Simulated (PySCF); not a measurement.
Al(H)(F)2(AsH3) (AlAsF2H4), SMILES [AsH3].[F][AlH][F] (of its parts, which are bonded in the computed structure), neutral, multiplicity 1.

Geometry: B3LYP-D3(BJ)/def2-SVP. The structure was generated by enumeration; whether it is a known compound was not checked.

Two levels are set side by side: TDA-PBE/def2-SVPD (PySCF) and TDA-M06-2X/def2-SVPD (PySCF). Vertical, same geometry. The lowest singlet is HOMO→LUMO 90 % with PBE and HOMO→LUMO 82 % with the other functional; states are paired by order. Differences are taken from unrounded values.

```tsv
quantity	TDA-M06-2X	TDA-PBE	TDA-PBE minus TDA-M06-2X
lowest singlet excitation (eV)	7.10	6.07	-1.03
lowest triplet excitation (TDA) (eV)	6.25	5.63	-0.62
first bright state (f over 0.05) (eV)	7.10	6.35	-0.76
its oscillator strength	0.09	0.16	0.07
```

Functionals without exact exchange tend to place singlet excitations lower, as here. Differences between two approximate levels are no errors against the true value.

Rough cost on one machine, each run with all the roots and properties that it gave: TDA-M06-2X against TDA-PBE about 10 times.
